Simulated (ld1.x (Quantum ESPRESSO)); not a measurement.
## PBEsol PAW dataset for Sr, fully relativistic all-electron reference.

ld1.x (Quantum ESPRESSO) 7.5 was run on this input:

```
&input
   title='Sr', zed=38., rel=2, dft='PBESOL', iswitch=3,
   config='[Kr] 4d0.5 5s1.5 5p0', rel_dist='average',
   nld=5, rlderiv=2.75, eminld=-5.0, emaxld=5.0, deld=0.02
 /
 &inputp
   pseudotype=3, lpaw=.true., tm=.true., lloc=-1, rcloc=2.35,
   nlcc=.false.,
   which_augfun='PSQ', rmatch_augfun_nc=.true.,
   file_pseudopw='Sr.UPF', file_wfcaegen='ae.wfc', file_wfcncgen='nc.wfc', file_beta='beta', file_chi='chi', file_wfcusgen='us.wfc'
 /
6
4S  1  0   2.00   0.00  1.90  2.20  0.0
5S  2  0   1.50   0.00  1.90  2.20  0.0
4P  2  1   6.00   0.00  2.10  2.40  0.0
5P  3  1   0.00   0.00  2.10  2.40  0.0
4D  3  2   0.50   0.00  2.35  2.55  0.0
4D  3  2   0.00   0.70  2.35  2.55  0.0
 &test
   configts(1)='4s2 4p6 4d0.5 5s1.5 5p0'
 /
```

Command:

```bash
ld1.x < Sr.in > Sr.out
```

The program printed (shortened: banner, matrices, multipoles, cross overlaps and the repeated all-electron block are left out):

```
[... start of the log left out ...]
     Wfc 4P LC norm =  0.99985814 SC norm =  0.00014171 missing  0.00000015
     Speed at rcutus      0.270 a.u.,  v/c =  0.001971,  (v/c)^2 = -0.00000388

     Wfc 4P LC norm =  0.99986354 SC norm =  0.00013583 missing  0.00000063
     Speed at rcutus      0.251 a.u.,  v/c =  0.001834,  (v/c)^2 = -0.00000336

     Wfc 5P LC norm =  0.99999018 SC norm =  0.00000891 missing  0.00000090
     Speed at rcutus      0.156 a.u.,  v/c =  0.001140,  (v/c)^2 =  0.00000130

     Wfc 5P LC norm =  0.99999050 SC norm =  0.00000744 missing  0.00000206
     Speed at rcutus      0.139 a.u.,  v/c =  0.001012,  (v/c)^2 =  0.00000102

     Wfc 4D LC norm =  0.99996772 SC norm =  0.00003178 missing  0.00000051
     Speed at rcutus      0.506 a.u.,  v/c =  0.003689,  (v/c)^2 =  0.00001361

     Wfc 4D LC norm =  0.99996867 SC norm =  0.00002647 missing  0.00000487
     Speed at rcutus      0.502 a.u.,  v/c =  0.003667,  (v/c)^2 =  0.00001345
      Wfc-us  4S rcutus= 2.198  Estimated cut-off energy=    11.29 Ry
      Wfc-us  5S rcutus= 2.198  Estimated cut-off energy=    22.86 Ry
      Wfc-us  4P rcutus= 2.429  Estimated cut-off energy=    14.31 Ry
      Wfc-us  4P rcutus= 2.429  Estimated cut-off energy=    14.26 Ry
      Wfc-us  5P rcutus= 2.429  Estimated cut-off energy=    26.40 Ry
      Wfc-us  5P rcutus= 2.429  Estimated cut-off energy=    26.09 Ry
      Wfc-us  4D rcutus= 2.553  Estimated cut-off energy=    17.15 Ry
      Wfc-us  4D rcutus= 2.553  Estimated cut-off energy=    17.13 Ry
      Wfc-us  4D rcutus= 2.553  Estimated cut-off energy=    20.57 Ry
      Wfc-us  4D rcutus= 2.553  Estimated cut-off energy=    20.45 Ry

     Required augmentation: PSQ   radius:    2.550000

 %%%%%%%%%%%%%%%%%%%%%%%%%%%%%%%%%%%%%%%%%%%%%%%%%%%%%%%%%%%%%%%%%%%%%%%%%%%%%%
     Error in routine find_q (1):
     problem finding q
 %%%%%%%%%%%%%%%%%%%%%%%%%%%%%%%%%%%%%%%%%%%%%%%%%%%%%%%%%%%%%%%%%%%%%%%%%%%%%%

     stopping ...
```

The run stopped because no Bessel wave vectors were found for the pseudised augmentation function at its matching radius.

The run took about 0.26 s on one core of a shared server CPU.
